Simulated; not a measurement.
Reactions of C₃H₇NO, SMILES `CNC(C)=O`.

Calculated with an electronic-structure code (gas phase, PBE0-D4/def2-TZVP geometries, no zero-point term in ΔE). CCSD(T)/CBS adds triple-zeta CCSD(T) − MP2 to the extrapolated MP2 energy (def2 sets, frozen cores). This one scheme is used for every species, atoms too. Functionals use def2-TZVPP. B3LYP here is the variant with VWN-RPA as its local correlation; programs differ in this. No spin–orbit coupling; open shells (•) take unrestricted orbitals. Spin–orbit coupling would lower the free atoms: a little for C, O. def2 core potentials past Kr. Bonds to Sc, Sn are less sure, by a few kJ/mol each and by 10 to 20 or more in all where they break to atoms, as the def2 sets lack core-valence functions. Scalar relativity is left out up to krypton. One conformer a species, not always the lowest. Close contacts that the SMILES don't draw, and that count in the energies: Sn···O 2.65 Å in `CC(=O)[O][SnH3]`.

```json
{"reaction": "`CNC(C)=O` + `NB(F)[SiH2]Cl` → `CNB(F)[SiH2]Cl` + `CC(N)=O`", "CCSD(T)/CBS(def2) (kJ/mol)": "7"}
{"reaction": "`CNC(C)=O` + `[NH2][Sc]([OH])[OH]` → `C[O][Sc]([NH2])[OH]` + `CNC=O`", "CCSD(T)/CBS(def2) (kJ/mol)": "?"}
{"reaction": "`CNC(C)=O` + NH₃ → `CNC(N)=O` + CH₄", "CCSD(T)/CBS(def2) (kJ/mol)": "-22"}
{"reaction": "`CNC(C)=O` + H₂ → `CNC=O` + CH₄", "CCSD(T)/CBS(def2) (kJ/mol)": "-44"}
{"reaction": "`CNC(C)=O` → `[CH2]` (triplet) + `CC(N)=O`", "CCSD(T)/CBS(def2) (kJ/mol)": "?"}
{"reaction": "`CNC(C)=O` → 3 C• + 7 H• + N• + O•", "CCSD(T)/CBS(def2) (kJ/mol)": "4837"}
{"reaction": "`CNC(C)=O` + `[OH][SnH3]` → `CC(=O)[O][SnH3]` + CH₃NH₂", "CCSD(T)/CBS(def2) (kJ/mol)": "?"}
{"reaction": "`CNC(C)=O` → `CNC=O` + `[CH2]` (triplet)", "CCSD(T)/CBS(def2) (kJ/mol)": "459"}
{"reaction": "`CNC(C)=O` → `C[C]=O`• + `C[NH]`•", "CCSD(T)/CBS(def2) (kJ/mol)": "425"}
{"reaction": "`CNC(C)=O` + `CNN` → `CNNC` + `CNC=O`", "CCSD(T)/CBS(def2) (kJ/mol)": "51"}
```

Question: Fill in the missing values. (Best estimate.)

Answer: The calculation gave: `CNC(C)=O` + `[NH2][Sc]([OH])[OH]` → `C[O][Sc]([NH2])[OH]` + `CNC=O`: +75.6 kJ/mol; `CNC(C)=O` → `[CH2]` (triplet) + `CC(N)=O`: +413.6 kJ/mol; `CNC(C)=O` + `[OH][SnH3]` → `CC(=O)[O][SnH3]` + CH₃NH₂: -15.8 kJ/mol.

Largest T1 diagnostic: 0.019, for `C[C]=O`•.

Wall-clock times of runs on species here (2 to 12 atoms): PBE0-D4/def2-TZVPP single point (19 runs), 0.05 to 3.4 s each on 2 to 4 threads, plus one NVIDIA H100 GPU for 2 of the runs; PBE0-D4/def2-TZVP relaxation (19 runs), 0.15 to 70 s each on 2 to 4 threads, plus one NVIDIA H100 GPU for 2 of the runs; CCSD(T)/def2-TZVPP single point (19 runs), 0.1 s to 4.5 min each on 2 to 4 threads, plus one NVIDIA H100 GPU for 2 of the runs; PBE0-D4/def2-TZVP vibrational analysis (15 runs), 0.15 s to 2.5 min each on 2 to 4 threads, plus one NVIDIA H100 GPU for one of the runs. They ran on various AMD EPYC, Arm Neoverse and Intel Xeon processors (where recorded). Some hosts and some GPUs were shared with other jobs. The program was a development build.
